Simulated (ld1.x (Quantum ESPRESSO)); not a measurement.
thorium (Th): PAW pseudisation with LDA (PZ), scalar-relativistic reference atom.

- Element: Th
- Generator: ld1.x (Quantum ESPRESSO) 7.5
- Type: PAW
- Functional: LDA (PZ)
- Relativity: scalar-relativistic
- Frozen core: [Xe] 4f14 5d10
- Valence charge: 12
- Reference configuration: 5f0 6s2 6p6 6d2 7s1.5 7p0 (charge +0.5)
- Partial waves: 6s (bound): rcut 1.95, rcutus 2.60 bohr; 7s (bound): rcut 1.95, rcutus 2.60 bohr; 6p (bound): rcut 2.75, rcutus 3.15 bohr; 7p (bound, empty): rcut 2.75, rcutus 3.15 bohr; 6d (bound): rcut 3.55, rcutus 3.80 bohr; 6d channel at 2.2 Ry: rcut 3.55, rcutus 3.80 bohr; 5f (bound, empty): rcut 1.40, rcutus 1.75 bohr; 5f channel at 1.3 Ry: rcut 1.40, rcutus 1.75 bohr
- Local potential: all-electron potential smoothed inside 1.65 bohr (lloc = -1)
- Core correction: Bessel-smoothed model core, default radius (core density twice the valence density)
- Augmentation charge: PSQ, inside the norm-conserving radii

All-electron outer shells of the reference configuration (LDA (PZ), scalar-relativistic, ld1.x):

```csv
shell,level (eV),outermost node (bohr),outermost maximum (bohr)
5p,-193.47,0.42,0.73
5d,-93.89,0.44,0.84
6s,-49.08,0.81,1.40
6p,-26.38,0.92,1.67
7s,-7.07,1.81,3.45
5f,-6.89,0.46,1.15
6d,-5.93,1.12,2.43
7p,-3.41,2.25,4.60
```

What the tests gave:

| Item | Value |
| --- | --- |
| Ghost test | ghost state, extra bound levels that the all-electron valence spectrum of the same l lacks: s at -96.9 eV (p not tested); a true bound ghost makes a file unfit for plane-wave use (spherical-Bessel basis up to 400 Ry, 20 bohr box) |
| Configuration tests | test run stopped at test 3 of 9 (negative rho) |
| Lowest eigenvalue of the overlap operator | -0.27 (p channel); it is negative, so in a basis up to 400 Ry S is not positive definite and the file is unfit for use |
| Density cutoff estimated by the generator | 300 Ry |

Note: ghost state, extra bound levels that the all-electron valence spectrum of the same l lacks: s at -96.9 eV (p not tested). A true bound ghost makes a file unfit for plane-wave use. Its overlap operator is not positive definite in a basis up to 400 Ry (lowest eigenvalue p -0.27), so the file is unfit for use: the generalised eigenproblem breaks down once the basis is large enough, and its test numbers describe a broken file.

Generation and tests took about 3.2 s on one core of a shared server CPU.
